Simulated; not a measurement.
Species: Md I. Configuration: [Rn] 5f14 7s1 (not the ground configuration).

All-electron calculation, scalar-relativistic Kohn-Sham, BLYP, spin-polarised, spherical densities, finite nucleus; open shells are filled with parallel spins first (spin-orbit coupling, left out, can overturn this in heavy ions); Fermi nuclear charge, rms radius 5.89 fm (estimated from 0.836 A^(1/3) + 0.57 fm). Program: a radial shooting solver on a logarithmic mesh with Libxc functionals.

Energy parts (hartree):
part                       energy
total                 -35609.7842
kinetic                43752.6834
electron-nucleus      -91903.1305
Hartree                13103.2118
exchange-correlation    -562.5490

Orbitals (lengths in bohr, moments of r in powers of bohr; <r^-3> diverges for s and p1/2; r(max) is where P^2 peaks; r(90%) holds 90 % of the orbital's charge):
[
 {"orbital": "1s up", "occ.": "1", "eigenvalue (hartree)": "-5373.320", "r(max)": "0.006776", "r(90%)": "0.0221", "<r^-3>": "-", "<r>": "0.01181"},
 {"orbital": "1s down", "occ.": "1", "eigenvalue (hartree)": "-5373.319", "r(max)": "0.006776", "r(90%)": "0.0221", "<r^-3>": "-", "<r>": "0.01181"},
 {"orbital": "2s up", "occ.": "1", "eigenvalue (hartree)": "-1042.446", "r(max)": "0.04154", "r(90%)": "0.0777", "<r^-3>": "-", "<r>": "0.04950"},
 {"orbital": "2s down", "occ.": "1", "eigenvalue (hartree)": "-1042.446", "r(max)": "0.04154", "r(90%)": "0.0777", "<r^-3>": "-", "<r>": "0.04950"},
 {"orbital": "2p up", "occ.": "3", "eigenvalue (hartree)": "-833.9935", "r(max)": "0.03659", "r(90%)": "0.0779", "<r^-3>": "71470", "<r>": "0.04750"},
 {"orbital": "2p down", "occ.": "3", "eigenvalue (hartree)": "-833.9934", "r(max)": "0.03659", "r(90%)": "0.0779", "<r^-3>": "71470", "<r>": "0.04750"},
 {"orbital": "3s up", "occ.": "1", "eigenvalue (hartree)": "-270.5764", "r(max)": "0.1184", "r(90%)": "0.189", "<r^-3>": "-", "<r>": "0.1281"},
 {"orbital": "3s down", "occ.": "1", "eigenvalue (hartree)": "-270.5765", "r(max)": "0.1184", "r(90%)": "0.189", "<r^-3>": "-", "<r>": "0.1281"},
 {"orbital": "3p up", "occ.": "3", "eigenvalue (hartree)": "-213.9131", "r(max)": "0.1237", "r(90%)": "0.202", "<r^-3>": "18000", "<r>": "0.1346"},
 {"orbital": "3p down", "occ.": "3", "eigenvalue (hartree)": "-213.9132", "r(max)": "0.1237", "r(90%)": "0.202", "<r^-3>": "18000", "<r>": "0.1346"},
 {"orbital": "3d up", "occ.": "5", "eigenvalue (hartree)": "-171.6536", "r(max)": "0.1016", "r(90%)": "0.190", "<r^-3>": "1817", "<r>": "0.1231"},
 {"orbital": "3d down", "occ.": "5", "eigenvalue (hartree)": "-171.6537", "r(max)": "0.1016", "r(90%)": "0.190", "<r^-3>": "1817", "<r>": "0.1231"},
 {"orbital": "4s up", "occ.": "1", "eigenvalue (hartree)": "-72.28607", "r(max)": "0.2626", "r(90%)": "0.393", "<r^-3>": "-", "<r>": "0.2748"},
 {"orbital": "4s down", "occ.": "1", "eigenvalue (hartree)": "-72.28605", "r(max)": "0.2626", "r(90%)": "0.393", "<r^-3>": "-", "<r>": "0.2748"},
 {"orbital": "4p up", "occ.": "3", "eigenvalue (hartree)": "-53.85128", "r(max)": "0.2854", "r(90%)": "0.433", "<r^-3>": "4968", "<r>": "0.3003"},
 {"orbital": "4p down", "occ.": "3", "eigenvalue (hartree)": "-53.85122", "r(max)": "0.2854", "r(90%)": "0.433", "<r^-3>": "4968", "<r>": "0.3003"},
 {"orbital": "4d up", "occ.": "5", "eigenvalue (hartree)": "-37.74911", "r(max)": "0.2879", "r(90%)": "0.457", "<r^-3>": "465.6", "<r>": "0.3102"},
 {"orbital": "4d down", "occ.": "5", "eigenvalue (hartree)": "-37.74904", "r(max)": "0.2879", "r(90%)": "0.457", "<r^-3>": "465.6", "<r>": "0.3102"},
 {"orbital": "4f up", "occ.": "7", "eigenvalue (hartree)": "-21.56686", "r(max)": "0.2458", "r(90%)": "0.459", "<r^-3>": "107.7", "<r>": "0.2995"},
 {"orbital": "4f down", "occ.": "7", "eigenvalue (hartree)": "-21.56688", "r(max)": "0.2458", "r(90%)": "0.459", "<r^-3>": "107.7", "<r>": "0.2995"},
 {"orbital": "5s up", "occ.": "1", "eigenvalue (hartree)": "-16.46240", "r(max)": "0.5331", "r(90%)": "0.783", "<r^-3>": "-", "<r>": "0.5560"},
 {"orbital": "5s down", "occ.": "1", "eigenvalue (hartree)": "-16.46273", "r(max)": "0.5331", "r(90%)": "0.783", "<r^-3>": "-", "<r>": "0.5560"},
 {"orbital": "5p up", "occ.": "3", "eigenvalue (hartree)": "-10.52937", "r(max)": "0.5981", "r(90%)": "0.897", "<r^-3>": "1294", "<r>": "0.6321"},
 {"orbital": "5p down", "occ.": "3", "eigenvalue (hartree)": "-10.52981", "r(max)": "0.5981", "r(90%)": "0.897", "<r^-3>": "1294", "<r>": "0.6321"},
 {"orbital": "5d up", "occ.": "5", "eigenvalue (hartree)": "-4.99429", "r(max)": "0.6661", "r(90%)": "1.06", "<r^-3>": "101.8", "<r>": "0.7301"},
 {"orbital": "5d down", "occ.": "5", "eigenvalue (hartree)": "-4.99465", "r(max)": "0.6661", "r(90%)": "1.06", "<r^-3>": "101.9", "<r>": "0.7301"},
 {"orbital": "5f up", "occ.": "7", "eigenvalue (hartree)": "-0.01888", "r(max)": "0.8077", "r(90%)": "1.95", "<r^-3>": "11.51", "<r>": "1.175"},
 {"orbital": "5f down", "occ.": "7", "eigenvalue (hartree)": "-0.01790", "r(max)": "0.8075", "r(90%)": "1.92", "<r^-3>": "11.57", "<r>": "1.163"},
 {"orbital": "6s up", "occ.": "1", "eigenvalue (hartree)": "-2.09683", "r(max)": "1.121", "r(90%)": "1.77", "<r^-3>": "-", "<r>": "1.238"},
 {"orbital": "6s down", "occ.": "1", "eigenvalue (hartree)": "-2.09640", "r(max)": "1.121", "r(90%)": "1.77", "<r^-3>": "-", "<r>": "1.238"},
 {"orbital": "6p up", "occ.": "3", "eigenvalue (hartree)": "-0.79014", "r(max)": "1.387", "r(90%)": "2.40", "<r^-3>": "174.0", "<r>": "1.627"},
 {"orbital": "6p down", "occ.": "3", "eigenvalue (hartree)": "-0.78753", "r(max)": "1.386", "r(90%)": "2.39", "<r^-3>": "175.0", "<r>": "1.623"},
 {"orbital": "7s up", "occ.": "1", "eigenvalue (hartree)": "-0.11843", "r(max)": "3.344", "r(90%)": "6.19", "<r^-3>": "-", "<r>": "4.104"}
]

The highest occupied level is 5f down at -0.487 eV. The density falls to 0.001 e/bohr^3 at r = 4.64 bohr. Spin moment in Bohr magnetons: 1. Summed over all electrons, <r^2> = 80.20 bohr^2, which gives a Langevin (diamagnetic) susceptibility term of -63.5 x 10^-6 cm^3/mol. The electron density at the nucleus is 1.497e+07 e/bohr^3 (large components only). The spin density at the nucleus is 218.7 e/bohr^3 (1s 0.6, 2s 0.2, 3s 0.3, 4s -0.2, 5s 0.7, 6s -2.1, 7s 219.1).

Empty levels of this run are not shown, since the potential may be unsettled where no density lies.

The calculation behind this needed 1.6 s of wall time on one thread (processor not recorded).
